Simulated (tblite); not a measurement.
Parent: `[CH3:1][CH2:2][CH2:3][P@:4](=[O:5])([O-:6])[CH:7]([CH3:8])[CH3:9]` (charge -1) with C1–C2–C3–P4 176°, C2–C3–P4–O5 59°, C3–P4–C7–C8 -179°, [C6H14O2P]-.

Computed geometry: GFN2-xTB, gas phase. One conformer each, not checked by frequencies here.

```json
{"coordinate of the parent": "C1–C2", "value": "1.525 Å"}
{"coordinate of the parent": "C2–C3", "value": "1.515 Å"}
{"coordinate of the parent": "C3–P4", "value": "1.880 Å"}
{"coordinate of the parent": "P4=O5", "value": "1.491 Å"}
{"coordinate of the parent": "P4–O6", "value": "1.491 Å"}
{"coordinate of the parent": "P4–C7", "value": "1.886 Å"}
{"coordinate of the parent": "C7–C8", "value": "1.517 Å"}
{"coordinate of the parent": "C7–C9", "value": "1.517 Å"}
{"coordinate of the parent": "C1–C2–C3", "value": "113.5°"}
{"coordinate of the parent": "C2–C3–P4", "value": "105.3°"}
{"coordinate of the parent": "C3–P4–O5", "value": "108.9°"}
{"coordinate of the parent": "C3–P4–O6", "value": "109.0°"}
{"coordinate of the parent": "C3–P4–C7", "value": "100.5°"}
{"coordinate of the parent": "O5–P4–O6", "value": "118.9°"}
{"coordinate of the parent": "O5–P4–C7", "value": "108.9°"}
{"coordinate of the parent": "O6–P4–C7", "value": "109.2°"}
{"coordinate of the parent": "P4–C7–C8", "value": "104.1°"}
{"coordinate of the parent": "P4–C7–C9", "value": "111.9°"}
{"coordinate of the parent": "C8–C7–C9", "value": "111.4°"}
```

Question: How does the shared frame change in `[CH3:1][CH2:2][CH2:3][P@:4](=[O:5])([O-:6])[c:7]1[cH:8][cH:9][o:10][cH:11]1` (charge -1) with C1–C2–C3–P4 -68°, C2–C3–P4–O5 86°, C3–P4–C7–C8 72°, [C7H10O3P]-? Atoms pair as C1 = C1, C2 = C2, C3 = C3, P4 = P4, O5 = O6, O6 = O5 (parent first).

Answer: 
```
  parent  relative  value in the relative  change
   C1–C2     C1–C2                1.521 Å  -0.004
   C2–C3     C2–C3                1.517 Å  +0.002
   C3–P4     C3–P4                1.879 Å  -0.001
   P4=O5     P4–O6                1.489 Å  -0.002
   P4–O6     P4=O5                1.490 Å  -0.001
C1–C2–C3  C1–C2–C3                 111.0°    -2.5
C2–C3–P4  C2–C3–P4                 109.3°    +4.0
C3–P4–O5  C3–P4–O6                 109.5°    +0.6
C3–P4–O6  C3–P4–O5                 111.4°    +2.4
O5–P4–O6  O6–P4–O5                 119.4°    +0.5
```

Of the parent's bonds, C1–C2 changes most (-0.004 Å). Bonds of the relative outside the shared frame: P4–C7 1.843, C7–C8 1.422, C8–C9 1.356, C9–O10 1.352, O10–C11 1.355, C7–C11 1.357 Å. Point group C1 → C1.

Question: How does the shared frame change in `[CH3:1][CH:2]([CH3:3])[P:4](=[O:5])([O-:6])[CH:7]([CH3:8])[CH3:9]` (charge -1) with C1–C2–P4–O5 -66°, C2–P4–C7–C8 -61°, [C6H14O2P]-? Atoms pair as C2 = C1, C3 = C2, P4 = P4, O5 = O5, O6 = O6, C7 = C7, C8 = C9, C9 = C8 (parent first).

Answer: 
```csv
parent,relative,value in the relative,change
C2–C3,C1–C2,1.518 Å,+0.003
C3–P4,C2–P4,1.888 Å,+0.008
P4=O5,P4=O5,1.491 Å,0.000
P4–O6,P4–O6,1.491 Å,0.000
P4–C7,P4–C7,1.888 Å,+0.002
C7–C8,C7–C9,1.518 Å,+0.001
C7–C9,C7–C8,1.517 Å,0.000
C2–C3–P4,C1–C2–P4,104.0°,-1.3
C3–P4–O5,C2–P4–O5,108.6°,-0.3
C3–P4–O6,C2–P4–O6,108.8°,-0.2
C3–P4–C7,C2–P4–C7,101.7°,+1.2
O5–P4–O6,O5–P4–O6,119.0°,+0.1
O5–P4–C7,O5–P4–C7,108.8°,-0.1
O6–P4–C7,O6–P4–C7,108.6°,-0.6
P4–C7–C8,P4–C7–C9,103.8°,-0.3
P4–C7–C9,P4–C7–C8,111.9°,0.0
C8–C7–C9,C9–C7–C8,111.4°,0.0
```

Of the parent's bonds, C3–P4 changes most (+0.008 Å). Bonds of the relative outside the shared frame: C2–C3 1.517 Å. Point group C1 → C2.

Of two of the runs behind this (GFN2-xTB geometry optimisation; inputs of 21 to 23 atoms), the shorter took 0.99 s of wall time and the longer 1.1 s, on one thread of Arm Neoverse V1. The hosts were shared with other jobs.
